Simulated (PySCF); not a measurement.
A PySCF script (with the pyscf-properties extension) for the NMR shieldings of `InChI=1S/C5H9BrF2Si/c6-9-2-4(7)1-5(8)3-9/h4-5,9H,1-3H2/t4-,5+,9-`, on a GFN2-xTB geometry:

```python
import basis_set_exchange as bse
import numpy as np
from pyscf import gto, dft
from pyscf.prop import nmr

atoms = """
F    -1.657034    2.006316   -1.121528
C    -0.786229    0.953814   -0.900129
C    -1.452972   -0.021390    0.063901
C    -0.704850   -1.347440    0.149690
F    -1.506392   -2.253979    0.820811
C     0.624902   -1.234476    0.874779
Si    1.694313    0.061520    0.004077
Br    3.286682    0.746836    1.389985
C     0.529067    1.504032   -0.376091
H    -0.647989    0.480502   -1.882723
H    -2.471293   -0.214425   -0.282009
H    -1.519350    0.429701    1.057008
H    -0.567259   -1.771361   -0.855274
H     1.101018   -2.215417    0.906323
H     0.428441   -0.949217    1.911761
H     2.368345   -0.454699   -1.183976
H     0.323158    2.092630    0.522193
H     0.948684    2.193372   -1.110453
"""
names = dict.fromkeys(["F", "C", "Si", "Br", "H"], "pcSseg-1")
basis = {el: gto.basis.parse(bse.get_basis(n, elements=[el], fmt="nwchem")) for el, n in names.items()}
mol = gto.M(atom=atoms, basis=basis, charge=0, verbose=0)
mf = dft.RKS(mol, xc="PBE0")
mf.grids.level = 2
mf.grids.alignment = dft.numint.BLKSIZE   # the property module wants whole blocks of grid points
mf.conv_tol = 1e-9
mf.kernel()

calc = nmr.RKS(mf)   # GIAO
C = mf.mo_coeff
Co = C[:, mf.mo_occ > 0]
resp = mf.gen_response(singlet=True, hermi=2)
def vind(x):   # induced exchange potential for any number of trial vectors
    d = np.einsum("pi,xij,qj->xpq", C, 2 * x.reshape(-1, C.shape[1], Co.shape[1]), Co, optimize=True)
    return np.einsum("xpq,pi,qj->xij", resp(d - d.transpose(0, 2, 1)), C, Co, optimize=True).ravel()
mo1, _ = nmr.rhf.solve_mo1(calc, with_cphf=vind)
sigma = calc.kernel(mo1)
for i, s in enumerate(sigma):   # ppm
    w = np.linalg.eigvalsh((s + s.T) / 2)
    print("%2d %-2s iso %8.1f  s11 %8.1f  s22 %8.1f  s33 %8.1f" % (i, mol.atom_pure_symbol(i), w.mean(), *w))
```

Task: What does it print?

Result: 
```
 0 F  iso    355.4  s11    306.7  s22    358.8  s33    400.8
 1 C  iso     97.3  s11     59.2  s22     80.5  s33    152.4
 2 C  iso    140.0  s11    120.7  s22    141.4  s33    157.8
 3 C  iso     97.4  s11     59.2  s22     80.5  s33    152.4
 4 F  iso    355.5  s11    306.6  s22    359.0  s33    400.8
 5 C  iso    157.5  s11    137.0  s22    153.3  s33    182.2
 6 Si iso    339.7  s11    295.1  s22    354.0  s33    370.1
 7 Br iso   2713.5  s11   2640.7  s22   2642.7  s33   2857.1
 8 C  iso    157.5  s11    137.1  s22    153.4  s33    182.2
 9 H  iso     27.2  s11     24.1  s22     28.0  s33     29.4
10 H  iso     29.0  s11     24.5  s22     28.3  s33     34.1
11 H  iso     29.9  s11     28.3  s22     28.6  s33     32.8
12 H  iso     27.2  s11     24.1  s22     28.0  s33     29.4
13 H  iso     29.7  s11     25.0  s22     28.8  s33     35.2
14 H  iso     30.3  s11     26.4  s22     30.4  s33     34.1
15 H  iso     26.4  s11     22.1  s22     25.2  s33     32.0
16 H  iso     30.3  s11     26.4  s22     30.3  s33     34.1
17 H  iso     29.7  s11     25.0  s22     28.8  s33     35.2
```

These numbers come from an equivalent density-fitted implementation of the same equations, which agrees with the script to about 0.01 ppm for H and up to a few tenths of a ppm for heavy atoms, so last digits may differ.

Relativistic effects, spin–orbit coupling among them, are left out; they matter for Br and for the light atoms bonded to it.

Size and cost of the density-fitted run: 229 basis functions, 100 s wall time on 1 thread of an Arm Neoverse N1, shared host; peak memory 1 GiB.
